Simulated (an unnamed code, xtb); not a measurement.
One start, two levels: FH5O2Si2 (intended: SMILES O[Si](O)(F)[SiH3]), all coordinates scaled by 0.85.

```xyz
10

O      1.2124    -0.3319     1.1921
Si     0.2339    -0.7048     0.1757
O     -0.9951    -1.1570     0.8199
F      0.7657    -1.7647    -0.6291
Si    -0.1399     0.7937    -0.9303
H      0.8489     0.2952     1.6202
H     -1.2611    -0.4935     1.2644
H     -0.9755     0.4689    -1.8010
H      0.9144     1.1753    -1.4824
H     -0.6037     1.7186    -0.2293
```
Charge 0, spin multiplicity 1.

With GFN2-xTB in xtb the first stationary point (first-order saddle, 147i cm⁻¹; Cs, probably held by the symmetry of the start) lies 928.6 kJ/mol below the start; after following the imaginary mode down by a further 19.17 kJ/mol, the intended bonds are there; point group C1.

Q: What does PBE0/def2-TZVP, restricted in the unnamed code give from the same start?

A: The same connectivity: the first stationary point (first-order saddle, 186i cm⁻¹; Cs, probably held by the symmetry of the start) lies 767.9 kJ/mol below the start; after following the imaginary mode down by a further 12.96 kJ/mol, the intended bonds are there; point group C1.
Bonds (Å): O1–Si2 1.637, O1–H6 0.959, Si2–O3 1.625, Si2–F4 1.602, Si2–Si5 2.334, O3–H7 0.960, Si5–H8 1.486, Si5–H9 1.488, Si5–H10 1.486; angles (°): Si2–O1–H6 118.1, O1–Si2–O3 107.7, O1–Si2–F4 106.8, O1–Si2–Si5 115.0, O3–Si2–F4 110.9, O3–Si2–Si5 108.2, F4–Si2–Si5 108.2, Si2–O3–H7 118.3, Si2–Si5–H8 110.6, Si2–Si5–H9 109.2, Si2–Si5–H10 109.9, H8–Si5–H9 108.9, H8–Si5–H10 109.4, H9–Si5–H10 108.8.  Bonds are judged by distance (1.2 times the sum of covalent radii, 1.32 for bridging hydrogen, 1.5 where pieces are held stiffly; atoms across a flat four-ring of two O, N, S or halogen bridges, and doubly bridged s-block atoms, are not joined).
